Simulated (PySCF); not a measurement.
Someone meant to run PySCF with B3LYP/6-31G, IEF-PCM(water) on C4H9 (SMILES C[C](C)C), doublet, at a GFN2-xTB geometry.

The PySCF input:
```python
from pyscf import gto, scf, dft, solvent

mol = gto.M(
    atom='''
C     0.000233   -0.000387    0.115316
C    -0.001963    1.478902   -0.016333
C     1.282761   -0.737245   -0.017130
C    -1.281036   -0.741762   -0.001923
H     0.005337    1.792035   -1.069507
H    -0.892102    1.910426    0.440060
H     0.880403    1.913912    0.452315
H     1.561752   -0.879420   -1.070313
H     2.097549   -0.191163    0.457676
H     1.213157   -1.727075    0.432463
H    -1.567902   -0.892161   -1.051871
H    -1.204589   -1.728453    0.453674
H    -2.093569   -0.195149    0.475924
''',
    basis='6-31g',
    charge=0,
    spin=1,
    verbose=4,
)

mf = dft.UKS(mol)
mf.xc = 'b3lyp'
mf = mf.PCM()
mf.with_solvent.method = 'IEF-PCM'
mf.with_solvent.eps = 'water'
mf.kernel()
```

It wrote (shortened):

```
level_shift factor = 0
DIIS = <class 'pyscf.scf.diis.CDIIS'>
diis_start_cycle = 1
diis_space = 8
diis_damp = 0
SCF conv_tol = 1e-09
SCF conv_tol_grad = None
SCF max_cycles = 50
direct_scf = True
direct_scf_tol = 1e-13
number electrons alpha = 17  beta = 16
XC library pyscf.dft.libxc version 7.1.2
    S. Lehtola, C. Steigemann, M. J. T. Oliveira, and M. A. L. Marques,  SoftwareX 7, 1–5 (2018)
XC functionals = b3lyp
    P. J. Stephens, F. J. Devlin, C. F. Chabalowski, and M. J. Frisch,  J. Phys. Chem. 98, 11623 (1994)
radial grids:
    Treutler-Ahlrichs [JCP 102, 346 (1995); DOI:10.1063/1.469408] (M4) radial grids

becke partition: Becke, JCP 88, 2547 (1988); DOI:10.1063/1.454033
pruning grids: <function nwchem_prune>
grids dens level: 3
symmetrized grids: False
atomic radii adjust function: <function treutler_atomic_radii_adjust>
small_rho_cutoff = 0
******** <class 'pyscf.solvent.pcm.PCM'> (In testing) ********

WARN: PCM is an experimental feature. It is still in testing.
Features and APIs may be changed in the future.

lebedev_order = 29 (302 grids per sphere)
eps = water
frozen = False
Set gradient conv threshold to 3.16228e-05
tot grids = 144744
Traceback (most recent call last):
  File "input.py", line 30, in <module>
  File "<string>", line 2, in kernel
  File "site-packages/pyscf/scf/hf.py", line 2099, in scf
  File "site-packages/pyscf/scf/hf.py", line 132, in kernel
  File "site-packages/pyscf/solvent/_attach_solvent.py", line 88, in get_veff
  File "site-packages/pyscf/solvent/ddcosmo.py", line 764, in kernel
  File "site-packages/pyscf/solvent/pcm.py", line 470, in _get_vind
  File "site-packages/pyscf/solvent/pcm.py", line 433, in build
TypeError: unsupported operand type(s) for -: 'str' and 'float'
```

### Question
What went wrong, and how is it mended?

### Answer
Eps was given the solvent's name. The program stops before any SCF cycle: `TypeError: unsupported operand type(s) for -: 'str' and 'float'`. Mend: 78.3553.
```diff
 mf.with_solvent.method = 'IEF-PCM'
-mf.with_solvent.eps = 'water'
+mf.with_solvent.eps = 78.3553
 mf.kernel()
```
The mended run converges to -157.76195 Eh.
